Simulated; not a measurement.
Species: Rg I. Configuration: [Rn] 5f14 6d9 7s1 7d1 (a chosen configuration; the ground configuration is not known). Method: Dirac Kohn-Sham, revPBE, spin-unpolarised, spherical densities, finite nucleus; open shells fill j = l - 1/2 first; Fermi nuclear charge, rms radius 6.05 fm (estimated from 0.836 A^(1/3) + 0.57 fm); computed with a radial shooting solver on a logarithmic mesh with Libxc functionals.

Spin-orbit splittings of the eigenvalues, e(l+1/2) - e(l-1/2), with zeta = 2 splitting/(2l+1) and mean radii in bohr:

| shell | occ. | splitting (eV) | zeta (eV) | <r> j=l-1/2 | <r> j=l+1/2 |
|---|---|---|---|---|---|
| 2p | 6 | 10300 | 6866 | 0.03187 | 0.04508 |
| 3p | 6 | 2484 | 1656 | 0.1003 | 0.1239 |
| 3d | 10 | 429.5 | 171.8 | 0.1056 | 0.1120 |
| 4p | 6 | 704.5 | 469.7 | 0.2284 | 0.2715 |
| 4d | 10 | 115.0 | 45.98 | 0.2630 | 0.2745 |
| 4f | 14 | 33.67 | 9.621 | 0.2539 | 0.2593 |
| 5p | 6 | 199.7 | 133.1 | 0.4700 | 0.5552 |
| 5d | 10 | 28.43 | 11.37 | 0.5888 | 0.6146 |
| 5f | 14 | 5.823 | 1.664 | 0.7231 | 0.7409 |
| 6p | 6 | 40.01 | 26.68 | 1.022 | 1.262 |
| 6d | 9 | 2.939 | 1.176 | 1.695 | 1.831 |
| 7d | 1 | 0.02349 | 0.009396 | 10.33 | 10.57 |

The run behind this took 0.26 s on one thread (processor not recorded).
